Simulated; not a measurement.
The numbers below are computed, except where a source is named.
Cf, 98 electrons, occupied as [Rn] 5f10 7s2 (the NIST ground configuration). Code: a radial shooting solver on a logarithmic mesh with Libxc functionals. Model: Dirac Kohn-Sham, PBEsol, spin-unpolarised, spherical densities, finite nucleus; open shells are shared between the two j in proportion to 2j + 1; Fermi nuclear charge, rms radius 5.84 fm (estimated from 0.836 A^(1/3) + 0.57 fm).

Spin-orbit splittings of the eigenvalues, e(l+1/2) - e(l-1/2), with zeta = 2 splitting/(2l+1) and mean radii in bohr:

| shell | occ. | splitting (eV) | zeta (eV) | <r> j=l-1/2 | <r> j=l+1/2 |
|---|---|---|---|---|---|
| 2p | 6 | 5263 | 3509 | 0.04101 | 0.05209 |
| 3p | 6 | 1233 | 821.7 | 0.1250 | 0.1448 |
| 3d | 10 | 240.6 | 96.23 | 0.1244 | 0.1301 |
| 4p | 6 | 331.6 | 221.1 | 0.2859 | 0.3241 |
| 4d | 10 | 59.53 | 23.81 | 0.3183 | 0.3294 |
| 4f | 14 | 16.32 | 4.662 | 0.3132 | 0.3185 |
| 5p | 6 | 84.45 | 56.30 | 0.6088 | 0.6896 |
| 5d | 10 | 12.55 | 5.020 | 0.7580 | 0.7860 |
| 5f | 10 | 1.615 | 0.4613 | 1.181 | 1.236 |
| 6p | 6 | 12.92 | 8.616 | 1.460 | 1.743 |

Time and hardware: the run behind this needed 0.28 s (wall time) on one thread (processor not recorded).
